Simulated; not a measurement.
Results of a calculation; reference values are marked as such.
Task: Md4+, 97 electrons, occupied as [Rn] 5f10 7p1 (not the ground configuration). Code: a radial shooting solver on a logarithmic mesh with Libxc functionals. Model: scalar-relativistic Kohn-Sham, PBEsol, spin-polarised, spherical densities, finite nucleus; open shells are filled with parallel spins first (spin-orbit coupling, left out, can overturn this in heavy ions); Fermi nuclear charge, rms radius 5.89 fm (estimated from 0.836 A^(1/3) + 0.57 fm). Some entries of the table are withheld. Estimate them.

orbital,occ.,eigenvalue (Ry),<1/r> (bohr^-1),<r^2> (bohr^2)
1s up,1,-10747.28,146.7,0.0001989
1s down,1,-10747.28,146.7,0.0001989
2s up,1,-2088.965,34.65,0.002932
2s down,1,-2088.962,34.65,0.002932
2p up,3,-1672.449,27.27,0.002775
2p down,3,-1672.446,27.27,0.002775
3s up,1,-545.9318,12.64,0.01884
3s down,1,-545.8821,12.64,0.01884
3p up,3,-432.7135,10.60,0.02106
3p down,3,-432.6605,10.60,0.02106
3d up,5,-348.2353,9.711,0.01770
3d down,5,-348.1927,9.712,0.01770
4s up,1,-149.4677,5.542,0.08523
4s down,1,-149.4341,5.542,0.08524
4p up,3,-112.6227,4.739,0.1024
4p down,3,-112.5934,4.739,0.1024
4d up,5,-80.44243,4.272,0.1106
4d down,5,-80.40959,4.273,0.1105
4f up,7,-48.11240,3.933,0.1040
4f down,7,-48.06313,3.934,0.1040
5s up,1,-37.89700,2.574,0.3451
5s down,1,-37.75019,2.579,0.3442
5p up,3,-26.01350,2.182,0.4462
5p down,3,-25.83195,2.186,0.4451
5d up,5,-14.89156,1.842,0.5944
5d down,5,-14.68783,1.845,0.5936
6s up,1,-8.59913,1.129,1.558
6s down,1,-8.43178,1.122,1.573
6p up,3,-5.59481,0.8989,(1)
6p down,3,-5.47246,0.8909,(2)
5f up,7,-4.64443,1.350,1.105
5f down,3,-4.44660,1.343,1.125
7p up,1,-2.11400,0.3963,11.24

Result: 
(1) 6p up <r^2> (bohr^2): 2.330
(2) 6p down <r^2> (bohr^2): 2.359

Cost: the run behind this took 0.27 s (wall time) on one thread (processor not recorded).
